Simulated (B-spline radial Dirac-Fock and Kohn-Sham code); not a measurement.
**Th 3p3/2: cross section and angular parameters**

System: the free thorium atom, configuration [Rn] 6d2 7s2; threshold 4046.0 eV (tabulated edge). Model: Dirac-Hartree-Slater photoionisation with a Latter tail; cross sections with all multipoles, angular parameters from the dipole term and its interference with E2. Program: an atomic code on a B-spline grid.

For linearly polarised light dσ/dΩ = σ/(4π) [1 + β P₂(cos θ) + (δ + γ cos²θ) sin θ cos φ], with θ from the polarisation vector and φ the angle between the beam and the projection of the electron momentum on the plane normal to the polarisation.

```csv
hν (eV),σ (kb),β,γ,δ
4380,68.1,0.815,0.334,0.154
5190,50.7,1.279,0.220,0.037
5220,50.2,1.287,0.211,0.036
5414.7,?,?,?,?
6340,34.9,1.496,-0.016,0.016
8047.8,21.6,1.625,-0.070,0.020
10500,12.2,1.696,0.121,0.031
10800,11.4,1.700,0.153,0.032
```

Problem. Give the values at Cr Kα (5414.7 eV).

Solution. σ = 47.0 kb, β = 1.339, γ = 0.159, δ = 0.028.

Values without a named source are computed, but for edge energies of neutral atoms, which are taken from tables.
